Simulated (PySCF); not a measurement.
Someone meant to run MP2/STO-3G (PySCF) on C7H7O, doublet, geometry from GFN2-xTB.

Input for PySCF:
```python
from pyscf import gto, scf, mp

mol = gto.M(
    atom='''
C    -2.81768532   -0.32396682   -0.28307830
C    -1.33807357   -0.15438107   -0.11596451
C    -0.45240414   -0.50055926   -1.12825950
C     0.91087715   -0.33804004
C     1.44538695    0.18809075    0.19017884
O     2.79470630    0.33489593    0.29488929
C     0.54307014    0.51966633    1.16818007
C    -0.80371845    0.37218053    1.06496024
H    -3.04678168   -1.32160158   -0.65455207
H    -3.20055120    0.39872599   -1.00414380
H    -3.33746755   -0.17506653    0.65995238
H    -0.84191564   -0.90944101   -2.04981453
H     1.59798091   -0.60875677   -1.77773074
H     3.00717248    0.70565301    1.15923371
H    -1.46080448    0.65337680    1.87501403
''',
    basis='sto-3g',
    charge=0,
    spin=1,
    verbose=4,
)

mf = scf.UHF(mol)
mf.kernel()

pt = mp.MP2(mf)
pt.kernel()
print('E(MP2) = %.10f' % pt.e_tot)
```

It wrote (shortened):

```
Traceback (most recent call last):
  File "input.py", line 3, in <module>
    mol = gto.M(
          ^^^^^^
  File "site-packages/pyscf/gto/mole.py", line 119, in M
  File "site-packages/pyscf/gto/mole.py", line 2558, in build
  File "site-packages/pyscf/gto/mole.py", line 394, in format_atom
  File "site-packages/pyscf/gto/mole.py", line 394, in <listcomp>
  File "site-packages/pyscf/gto/mole.py", line 372, in str2atm
ValueError: Coordinates error in C     0.91087715   -0.33804004
```

**Question.** Diagnose this run.

**Answer.** The z coordinate of atom 4 was lost. The program stops before any SCF cycle: `ValueError: Coordinates error in C     0.91087715   -0.33804004`. Mend: give three coordinates.
```diff
     atom='''
-C    -2.81768532   -0.32396682   -0.28307830
-C    -1.33807357   -0.15438107   -0.11596451
-C    -0.45240414   -0.50055926   -1.12825950
-C     0.91087715   -0.33804004
-C     1.44538695    0.18809075    0.19017884
-O     2.79470630    0.33489593    0.29488929
-C     0.54307014    0.51966633    1.16818007
-C    -0.80371845    0.37218053    1.06496024
-H    -3.04678168   -1.32160158   -0.65455207
-H    -3.20055120    0.39872599   -1.00414380
-H    -3.33746755   -0.17506653    0.65995238
-H    -0.84191564   -0.90944101   -2.04981453
-H     1.59798091   -0.60875677   -1.77773074
-H     3.00717248    0.70565301    1.15923371
-H    -1.46080448    0.65337680    1.87501403
+C    -2.817685   -0.323967   -0.283078
+C    -1.338074   -0.154381   -0.115965
+C    -0.452404   -0.500559   -1.128259
+C     0.910877   -0.338040   -0.990529
+C     1.445387    0.188091    0.190179
+O     2.794706    0.334896    0.294889
+C     0.543070    0.519666    1.168180
+C    -0.803718    0.372181    1.064960
+H    -3.046782   -1.321602   -0.654552
+H    -3.200551    0.398726   -1.004144
+H    -3.337468   -0.175067    0.659952
+H    -0.841916   -0.909441   -2.049815
+H     1.597981   -0.608757   -1.777731
+H     3.007172    0.705653    1.159234
+H    -1.460804    0.653377    1.875014
 ''',
```
The mended run gives an MP2 energy of -340.06659 Eh. Its UHF reference (-339.65458 Eh, ⟨S²⟩ = 0.83) is converged but is not the lowest UHF solution: an earlier SCF cycle passed through -339.65786 Eh.
